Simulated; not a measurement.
Reaction (formal exchange of groups at the Si–Ge bond): `C[Si](F)(Cl)[GeH3]` + `C=C(F)Br` → `C[Si](F)(Cl)Br` + `C=[C](F)[GeH3]`

Gas-phase electronic energies from the program, PBE0-D4/def2-TZVP geometries. CCSD(T)/CBS adds triple-zeta CCSD(T) − MP2 to the extrapolated MP2 energy (def2 sets, frozen cores). DFT in def2-TZVPP. B3LYP here is the variant with VWN-RPA as its local correlation; programs differ in this. HSE06 is defined as in plane-wave codes. For Br, Ge outer-core shells are correlated without core-valence functions, which leaves a few kJ/mol of doubt a bond. Scalar relativity is left out up to krypton.

`C[Si](F)(Cl)[GeH3]`:

```xyz
11

C     0.865    0.177    1.543
Si    0.179   -0.752    0.098
F     1.371   -1.567   -0.590
Cl   -1.174   -2.143    0.779
Ge   -0.886    0.572   -1.566
H     1.620    0.894    1.211
H     1.328   -0.515    2.251
H     0.071    0.721    2.060
H     0.102    1.596   -2.151
H    -1.413   -0.320   -2.698
H    -2.063    1.335   -0.937
```

`C=C(F)Br`:

```xyz
6

C     0.098    0.591    0.501
C     0.031   -0.449   -0.305
F     0.955   -1.396   -0.332
Br   -1.347   -0.777   -1.531
H     0.939    0.688    1.174
H    -0.676    1.343    0.493
```

`C[Si](F)(Cl)Br`:

Z-matrix (Å, degrees):
```
C
Si 1 1.838
H 1 1.091 2 110.3
H 1 1.092 2 109.9 3 120.0
H 1 1.092 2 110.0 3 -120.0
F 2 1.587 1 110.1 3 179.8
Cl 2 2.035 1 111.4 3 -61.5
Br 2 2.201 1 111.6 3 60.9
```

`C=[C](F)[GeH3]`:

```xyz
9

C    -0.194   -1.092    1.166
C    -0.590   -0.372    0.131
F    -1.849   -0.521   -0.337
Ge    0.468    0.942   -0.854
H    -0.857   -1.800    1.650
H     0.812   -0.978    1.547
H     0.572    0.512   -2.323
H    -0.219    2.312   -0.771
H     1.858    0.997   -0.209
```

| level | ΔE (kJ/mol) | difference from CCSD(T)/CBS |
| --- | --- | --- |
| BLYP-D4 | -115.7 | 18.3 |
| r2SCAN-D4 | -123.6 | 10.4 |
| PBE0-D4 | -119.9 | 14.1 |
| HSE06-D4 | -119.7 | 14.3 |
| ωB97M-V | -131.8 | 2.2 |
| PBE-QIDH | -130.7 | 3.3 |
| PBE | -109.9 | 24.1 |
| B3LYP | -122.3 | 11.7 |
| HSE06 | -119.6 | 14.4 |
| SCS-MP2/def2-QZVPP | -137.0 | -3.0 |
| CCSD(T)/CBS | -134.0 | 0 |

Largest T1 diagnostic among the species: 0.012.

From r2SCAN to r2SCAN0 (25 % exact exchange), in def2-TZVPP and without D4, ΔE moves by −5.4 kJ/mol. At CCSD(T), def2-SVP lies +4.1 kJ/mol from the extrapolated value and def2-TZVPP +4.5 kJ/mol. Leaving LDA and LC-ωPBE aside and taking each functional with its dispersion term where it has one, the values, not all of them listed here, spread over 23.9 kJ/mol, from BHLYP-D4 to PBE-D4.

CCSD(T)/CBS has its own doubt, a few kJ/mol and more with outer-core shells, so smaller differences from it don't rank the levels.

Wall-clock times of runs on species here (6 to 11 atoms): BLYP-D4/def2-TZVPP single point (4 runs), 1.6 to 3.4 s each on 2 to 4 threads; HSE06-D4/def2-TZVPP single point, 4.2 s on 4 threads; r2SCAN-D4/def2-TZVPP single point (4 runs), 4 to 7 s each on 2 to 4 threads; B97M-V/def2-TZVPP single point (4 runs), 7.5 to 13 s each on 2 to 4 threads; MP2/def2-QZVPP single point (3 runs), 16 to 43 s each on 4 threads; CCSD(T)/def2-TZVPP single point (4 runs), 7 s to 4.5 min each on 2 to 4 threads, plus one NVIDIA H100 GPU for one of the runs. They ran on Arm Neoverse V1 or Intel Xeon Platinum 8259CL (where recorded). Some hosts and some GPUs were shared, so the times are rough. The program was a development build.
